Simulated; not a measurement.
Ionisation ladder of californium, from Cf22+ to Cf43+. Each ion is in the ground configuration listed by NIST, and IE = E(next ion) - E(this ion). Method: scalar-relativistic Kohn-Sham, exchange-only LDA, spin-polarised, spherical densities, point nucleus; open shells are filled with parallel spins first (spin-orbit coupling, left out, can overturn this in heavy ions); computed with a radial shooting solver on a logarithmic mesh with Libxc functionals.

species,configuration,E (hartree),"IE, Delta-SCF (eV)",-e(HOMO) (eV),HOMO,"IE, NIST (eV)",kind,error (eV)
Cf22+,[Xe] 4f14 5d8,-32753.9892,602.17,587.08,5d down,597,theory,+5.2
Cf23+,[Xe] 4f14 5d7,-32731.8600,633.37,618.18,5d down,630,theory,+3.4
Cf24+,[Xe] 4f14 5d6,-32708.5841,664.76,649.51,5d down,662,theory,+2.8
Cf25+,[Xe] 4f14 5d5,-32684.1547,705.25,689.44,5d up,695,theory,+10.2
Cf26+,[Xe] 4f14 5d4,-32658.2373,738.05,722.11,5d up,744,theory,-5.9
Cf27+,[Xe] 4f14 5d3,-32631.1145,771.13,755.08,5d up,778,theory,-6.9
Cf28+,[Xe] 4f14 5d2,-32602.7759,804.45,788.30,5d up,814,theory,-9.6
Cf29+,[Xe] 4f14 5d1,-32573.2129,837.94,821.74,5d up,847,theory,-9.1
Cf30+,[Xe] 4f14,-32542.4193,1029.7,1012.4,5p,1010,theory,+19.7
Cf31+,[Kr] 4d10 4f14 5s2 5p5,-32504.5785,1066.0,1048.8,5p down,1050,theory,+16.0
Cf32+,[Kr] 4d10 4f14 5s2 5p4,-32465.4044,1102.0,1085.0,5p down,1090,theory,+12.0
Cf33+,[Kr] 4d10 4f14 5s2 5p3,-32424.9074,1147.3,1129.6,5p up,1120,theory,+27.3
Cf34+,[Kr] 4d10 4f14 5s2 5p2,-32382.7452,1184.6,1166.9,5p up,1250,theory,-65.4
Cf35+,[Kr] 4d10 4f14 5s2 5p1,-32339.2119,1221.6,1204.2,5p up,1300,theory,-78.4
Cf36+,[Kr] 4d10 4f14 5s2,-32294.3179,1428.5,1409.6,5s,1420,theory,+8.5
Cf37+,[Kr] 4d10 4f14 5s1,-32241.8210,1472.7,1453.6,5s up,1470,theory,+2.7
Cf38+,[Kr] 4d10 4f14,-32187.6995,1748.8,1714.1,4f,1620,theory,+128.8
Cf39+,[Kr] 4d10 4f13,-32123.4336,1820.2,1785.0,4f down,1700,theory,+120.2
Cf40+,[Kr] 4d10 4f12,-32056.5428,1892.6,1857.0,4f down,1790,theory,+102.6
Cf41+,[Kr] 4d10 4f11,-31986.9915,1965.9,1929.9,4f down,1880,theory,+85.9
Cf42+,[Kr] 4d10 4f10,-31914.7446,2040.2,2003.7,4f down,1960,theory,+80.2
Cf43+,[Kr] 4d10 4f9,-31839.7678,2115.4,2078.5,4f down,2050,theory,+65.4

Reference values: NIST Atomic Spectra Database (exp. = measured, semi-emp. = semi-empirical, theory = theoretical value adopted there). The ionisation energy per charge of the ion left behind rises most, in proportion, at Cf30+ ([Xe] 4f14), from 27.931 to 33.216 eV. Open shells are spherical and high-spin; term and fine-structure splittings are not resolved. Spin-orbit splitting is averaged out at the scalar-relativistic level.

Time and hardware: 23 timed runs behind this took 0.23 to 0.32 s of wall time each (median 0.28 s), on one thread (processor not recorded).
